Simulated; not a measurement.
Reactions of `[SeH][CH]1[CH2][GeH2]1`.

Isolated molecules relaxed with PBE0-D4/def2-TZVP; ΔE leaves out vibrations. CBS: MP2 limit from def2 TZ/QZ plus the TZ coupled-cluster correction, frozen cores. This one scheme is used for every species, atoms too. Open shells (•) are unrestricted, without spin–orbit coupling. Spin–orbit coupling would lower the free atoms: a little for C; clearly for Ge, Se. For Ge, Se outer-core shells are correlated without core-valence functions, so the limit isn't a true one: a few kJ/mol of doubt a bond, and 10 to 20 or more in all where bonds break to atoms. Scalar relativity is left out up to krypton. One conformer a species, not always the lowest.

Question: Order these by ΔE at CCSD(T)/CBS, lowest first. (Estimate.)
A. `[SeH][CH]1[CH2][GeH2]1` + H₂ → `[CH2]1[CH2][GeH2]1` + H₂Se
B. `[SeH][CH]1[CH2][GeH2]1` + `C=CF` → `C=C(F)[SeH]` + `[CH2]1[CH2][GeH2]1`
C. `[SeH][CH]1[CH2][GeH2]1` + `C=CCN` → `C=C([SeH])CN` + `[CH2]1[CH2][GeH2]1`
D. `[SeH][CH]1[CH2][GeH2]1` + CH₃OH → `OC[SeH]` + `[CH2]1[CH2][GeH2]1`
E. `[SeH][CH]1[CH2][GeH2]1` → 2 C• + Ge• + 6 H• + Se•
F. `[SeH][CH]1[CH2][GeH2]1` + HCl → `Cl[CH]1[CH2][GeH2]1` + H₂Se
G. `[SeH][CH]1[CH2][GeH2]1` + `OPO` → `OP(O)[SeH]` + `[CH2]1[CH2][GeH2]1`

Answer: G (-16.1 kcal/mol), A (-13.9 kcal/mol), C (-4.0 kcal/mol), D (-0.7 kcal/mol), B (+1.5 kcal/mol), F (+6.7 kcal/mol), E (+778.4 kcal/mol).

Largest T1 diagnostic: 0.013, for `OPO`.

Wall times of runs on species here (2 to 12 atoms): PBE0-D4/def2-TZVP relaxation (14 runs), 0.15 to 93 s each; PBE0-D4/def2-TZVP vibrational analysis (12 runs), 0.15 s to 2.1 min each. They ran on 2 to 4 threads of various AMD EPYC, Arm Neoverse and Intel Xeon processors (where recorded). Some hosts were shared with other jobs. The program was a development build.
